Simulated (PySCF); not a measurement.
# Ionisation energy of At⁶⁸⁺ by level of theory

At⁶⁸⁺ [Ne] 3s2 3p5 [3p1/2^2 3p3/2^3, M_J = 3/2] → At⁶⁹⁺ [Ne] 3s2 3p4 [3p1/2^2 3p3/2^2, M_J = 2], as a difference of total energies. All numbers are calculated (PySCF 2.14, the two-component X2C-1e Hamiltonian, in an even-tempered Gaussian basis (17 s from 24 bohr⁻², ratio 2.4; 15 p from 31 bohr⁻², ratio 2.4; 4 d from 110 bohr⁻², ratio 2.6; 4 f from 160 bohr⁻², ratio 2.6)). Correlated levels: 1s2 frozen; the 50 highest virtual spinors dropped. "Screened" scales the spin-orbit matrix elements by Boettger's factors to mimic the two-electron term; Breit and QED terms are absent.

```csv
method,ionisation energy (eV)
GHF (spin-free),8370.8
GMP2 (spin-free),8372.0
GHF (screened spin-orbit),8180.6
GMP2 (screened spin-orbit),8181.9
```

Breit and QED terms and the two-electron picture change are absent.

The spin-free rows relax to the high-spin LS determinant and lack the spin-orbit shift.

The labels give the starting determinants; with spin-orbit coupling the two ends relaxed to ⟨J²⟩ = 3.75, ⟨L²⟩ = 2.09, ⟨S²⟩ = 0.84 and ⟨J²⟩ = 6.00, ⟨L²⟩ = 3.36, ⟨S²⟩ = 1.43.

For comparison: 8180 ± 50 eV (theoretical estimate listed by NIST; NIST Atomic Spectra Database, ionization energies).
